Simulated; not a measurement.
WCp(NO)2(CN) (C6H5N3O2W). Total charge 0; singlet. Geometry r2SCAN-D4/def2-SVP.

```xyz
17

W     0.654   -0.216   -0.389
C    -0.553    1.320    1.014
C    -0.791    0.020    1.546
C    -1.491   -0.745    0.573
C    -1.688    0.085   -0.578
C    -1.109    1.360   -0.304
H    -0.037    2.135    1.524
H    -0.455   -0.340    2.518
H    -1.816   -1.780    0.685
H    -2.206   -0.202   -1.494
H    -1.106    2.220   -0.976
N     1.870    0.858   -1.257
O     2.531    1.642   -1.823
N     0.838   -1.572   -1.620
O     0.803   -2.418   -2.429
C     1.953   -0.981    1.061
N     2.604   -1.385    1.948
```

In the def2 sets W takes a core potential; there is no spin–orbit coupling. LC-ωPBE has ω = 0.4 bohr⁻¹. Single mean-field runs in def2-TZVP are fitted with def2-universal-jkfit. The restricted singlet is unstable towards broken spin symmetry in Hartree–Fock (as tested in another run); at PBE-D4/def2-SVP, r2SCANh-D4/def2-TZVP, PBE0-D4/def2-SVP, LC-ωPBE/def2-TZVP this wasn't settled.

Question: Estimate the orbital energies around the gap (eV) with PBE-D4/def2-SVP, PBE-D4/def2-TZVP, r2SCANh-D4/def2-TZVP, PBE0-D4/def2-SVP, LC-ωPBE/def2-TZVP.

Answer: 
```json
{"orbital": "HOMO−9", "PBE-D4/def2-SVP": "-10.36", "PBE-D4/def2-TZVP": "-10.44", "r2SCANh-D4/def2-TZVP": "-11.41", "PBE0-D4/def2-SVP": "-12.07", "LC-ωPBE/def2-TZVP": "-14.93"}
{"orbital": "HOMO−8", "PBE-D4/def2-SVP": "-10.34", "PBE-D4/def2-TZVP": "-10.40", "r2SCANh-D4/def2-TZVP": "-11.37", "PBE0-D4/def2-SVP": "-12.04", "LC-ωPBE/def2-TZVP": "-14.89"}
{"orbital": "HOMO−7", "PBE-D4/def2-SVP": "-8.31", "PBE-D4/def2-TZVP": "-8.35", "r2SCANh-D4/def2-TZVP": "-9.10", "PBE0-D4/def2-SVP": "-9.67", "LC-ωPBE/def2-TZVP": "-12.55"}
{"orbital": "HOMO−6", "PBE-D4/def2-SVP": "-7.84", "PBE-D4/def2-TZVP": "-7.88", "r2SCANh-D4/def2-TZVP": "-8.65", "PBE0-D4/def2-SVP": "-9.21", "LC-ωPBE/def2-TZVP": "-12.29"}
{"orbital": "HOMO−5", "PBE-D4/def2-SVP": "-7.67", "PBE-D4/def2-TZVP": "-7.74", "r2SCANh-D4/def2-TZVP": "-8.63", "PBE0-D4/def2-SVP": "-9.21", "LC-ωPBE/def2-TZVP": "-12.22"}
{"orbital": "HOMO−4", "PBE-D4/def2-SVP": "-7.45", "PBE-D4/def2-TZVP": "-7.59", "r2SCANh-D4/def2-TZVP": "-8.46", "PBE0-D4/def2-SVP": "-8.97", "LC-ωPBE/def2-TZVP": "-11.59"}
{"orbital": "HOMO−3", "PBE-D4/def2-SVP": "-7.16", "PBE-D4/def2-TZVP": "-7.27", "r2SCANh-D4/def2-TZVP": "-8.03", "PBE0-D4/def2-SVP": "-8.55", "LC-ωPBE/def2-TZVP": "-11.27"}
{"orbital": "HOMO−2", "PBE-D4/def2-SVP": "-6.72", "PBE-D4/def2-TZVP": "-6.77", "r2SCANh-D4/def2-TZVP": "-7.28", "PBE0-D4/def2-SVP": "-7.69", "LC-ωPBE/def2-TZVP": "-9.76"}
{"orbital": "HOMO−1", "PBE-D4/def2-SVP": "-5.86", "PBE-D4/def2-TZVP": "-5.93", "r2SCANh-D4/def2-TZVP": "-6.57", "PBE0-D4/def2-SVP": "-7.07", "LC-ωPBE/def2-TZVP": "-9.52"}
{"orbital": "HOMO", "PBE-D4/def2-SVP": "-5.77", "PBE-D4/def2-TZVP": "-5.83", "r2SCANh-D4/def2-TZVP": "-6.44", "PBE0-D4/def2-SVP": "-6.92", "LC-ωPBE/def2-TZVP": "-9.29"}
{"orbital": "LUMO", "PBE-D4/def2-SVP": "-4.17", "PBE-D4/def2-TZVP": "-4.22", "r2SCANh-D4/def2-TZVP": "-3.89", "PBE0-D4/def2-SVP": "-3.43", "LC-ωPBE/def2-TZVP": "-1.34"}
{"orbital": "LUMO+1", "PBE-D4/def2-SVP": "-2.53", "PBE-D4/def2-TZVP": "-2.58", "r2SCANh-D4/def2-TZVP": "-2.27", "PBE0-D4/def2-SVP": "-1.91", "LC-ωPBE/def2-TZVP": "0.08"}
{"orbital": "LUMO+2", "PBE-D4/def2-SVP": "-2.10", "PBE-D4/def2-TZVP": "-2.16", "r2SCANh-D4/def2-TZVP": "-1.77", "PBE0-D4/def2-SVP": "-1.38", "LC-ωPBE/def2-TZVP": "0.71"}
{"orbital": "LUMO+3", "PBE-D4/def2-SVP": "-1.83", "PBE-D4/def2-TZVP": "-1.89", "r2SCANh-D4/def2-TZVP": "-1.38", "PBE0-D4/def2-SVP": "-0.97", "LC-ωPBE/def2-TZVP": "1.25"}
{"orbital": "LUMO+4", "PBE-D4/def2-SVP": "-1.02", "PBE-D4/def2-TZVP": "-1.10", "r2SCANh-D4/def2-TZVP": "-0.55", "PBE0-D4/def2-SVP": "-0.17", "LC-ωPBE/def2-TZVP": "1.97"}
{"orbital": "LUMO+5", "PBE-D4/def2-SVP": "-0.69", "PBE-D4/def2-TZVP": "-0.79", "r2SCANh-D4/def2-TZVP": "-0.22", "PBE0-D4/def2-SVP": "0.26", "LC-ωPBE/def2-TZVP": "2.24"}
```

Wall times with 17 atoms in the input: LC-wPBE/def2-TZVP single point, 2.7 s on one NVIDIA H100 GPU, with 2 threads; PBE-D4/def2-TZVP single point, 2.8 s on one NVIDIA H100 GPU, with 2 threads; r2SCANh-D4/def2-TZVP single point, 2.9 s on one NVIDIA H100 GPU, with 2 threads; PBE-D4/def2-SVP single point, 7 s on 2 threads; PBE0-D4/def2-SVP single point, 12 s on 2 threads. They ran on 2 threads of AMD EPYC 7R13, plus one NVIDIA H100 GPU for 3 of the runs. Launch command of the longest: `dft run in.yaml --threads 2 --pin off --events-out ev --progress --plain --max-ram 22528MiB --backend cpu`. This isn't a like-for-like benchmark. The hosts and some GPUs were shared, and the program was a development build.
